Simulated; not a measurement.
Reactions of CH6FNOSn, SMILES `[CH3][Sn]([NH2])([OH])[F]`.

Computed with an electronic-structure code on PBE0-D4/def2-TZVP structures; ΔE is electronic, products minus reactants. CCSD(T)/CBS adds triple-zeta CCSD(T) − MP2 to the extrapolated MP2 energy (def2 sets, frozen cores). This one scheme is used for every species, atoms too. For atomizations the MP2-based limit and the directly extrapolated one differ by several kJ/mol either way, and by 10 to 25 for some Ge, Se and Sn compounds, so smaller differences from it don't rank the levels. Open shells (•) are unrestricted, without spin–orbit coupling. Spin–orbit coupling would lower the free atoms: a little for C, F, O; strongly for Sn. Elements past krypton have def2 core potentials. Bonds to Sn are less sure, by a few kJ/mol each and by 10 to 20 or more in all where they break to atoms, as the def2 sets lack core-valence functions. Each species was taken in one conformer, which may not be the lowest.

Q: Order these by ΔE at CCSD(T)/CBS, lowest first. (Best estimate.)
A. `[CH3][Sn]([NH2])([OH])[F]` → C• + F• + 6 H• + N• + O• + Sn•
B. `[CH3][Sn]([NH2])([OH])[F]` + H₂ → `[CH3][SnH]([OH])[F]` + NH₃
C. `[CH3][Sn]([NH2])([OH])[F]` → `[CH3][Sn][NH2]` + `OF`
D. `[CH3][Sn]([NH2])([OH])[F]` → `[NH2][Sn][F]` + CH₃OH
E. `[CH3][Sn]([NH2])([OH])[F]` + H₂ → `[NH2][SnH]([OH])[F]` + CH₄
F. `[CH3][Sn]([NH2])([OH])[F]` → `[CH2]` (triplet) + `[NH2][SnH]([OH])[F]`
G. `[CH3][Sn]([NH2])([OH])[F]` + H₂ → `[CH3][SnH]([NH2])[OH]` + H–F
H. `[CH3][Sn]([NH2])([OH])[F]` + HCl → `[CH3][Sn]([OH])([F])[Cl]` + NH₃

A: H (-89.1 kJ/mol), E (-22.1 kJ/mol), B (-5.7 kJ/mol), G (+59.4 kJ/mol), D (+91.1 kJ/mol), F (+481.0 kJ/mol), C (+553.2 kJ/mol), A (+3863.3 kJ/mol).

Largest T1 diagnostic: 0.017, for `[NH2][Sn][F]`.

Wall times of runs on species here (2 to 11 atoms): PBE0-D4/def2-TZVP relaxation (15 runs), 0.15 s to 1.7 min each; PBE0-D4/def2-TZVP vibrational analysis (14 runs), 0.15 s to 2.2 min each. They ran on 2 to 4 threads of various AMD EPYC, Arm Neoverse and Intel Xeon processors (where recorded). Some hosts were shared, so the times are rough. The program was a development build.
